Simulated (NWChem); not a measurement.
```
                  SMILES           formula  geometry optimised at
-  ---------------------  ----------------  ---------------------
A             F[SiH](C)C           C2H7FSi          PBE0/def2-SVP
B           C[O][Ge][OH]  CH4GeO2, singlet          PBE0/def2-SVP
C         C=C[Si@@H](O)F          C2H5FOSi          PBE0/def2-SVP
D  [OH][Ge@H]([Cl])[NH2]          GeNH4OCl          PBE0/def2-SVP
```

Problem. Rank by dipole moment, lowest first, as NWChem gives it at TPSS/STO-3G. Flexible species stand in one conformer each, which need not be the lowest.

Solution. A (0.68 D), C (1.03 D), D (1.40 D), B (2.29 D)
